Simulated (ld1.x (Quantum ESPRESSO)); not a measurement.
**Building the RRKJ potential for Rb (Z = 37) (PBEsol, scalar-relativistic).**

* Element: Rb
* Generator: ld1.x (Quantum ESPRESSO) 7.5
* Type: norm-conserving RRKJ (Kleinman–Bylander form)
* Functional: PBEsol
* Relativity: scalar-relativistic
* Frozen core: [Kr]
* Valence charge: 1
* Reference configuration: 4d0.5 5s0.5 5p0
* Partial waves: 5p (bound, empty): rc 3.75 bohr; 4d (bound): rc 4.20 bohr; 5s (bound): rc 2.95 bohr
* Local potential: the s channel
* Core correction: none

All-electron outer shells of the reference configuration (PBEsol, scalar-relativistic, ld1.x):

| shell | level (eV) | outermost node (bohr) | outermost maximum (bohr) |
| --- | --- | --- | --- |
| 4s | -32.69 | 0.62 | 1.25 |
| 4p | -16.75 | 0.64 | 1.42 |
| 5s | -2.60 | 1.78 | 4.27 |
| 5p | -1.10 | 2.19 | 6.29 |
| 4d | -0.38 | 0.70 | 6.95 |

Q: Is a potential produced?

A: No. ld1.x (Quantum ESPRESSO) 7.5 stopped with "compute_chi: n is too large": the Bessel-function wave could not be built (negative determinant in compute_phi), and the routine for χ then failed on it.

Run time: the run behind this lasted 0.15 s of wall time on one thread (processor not recorded).
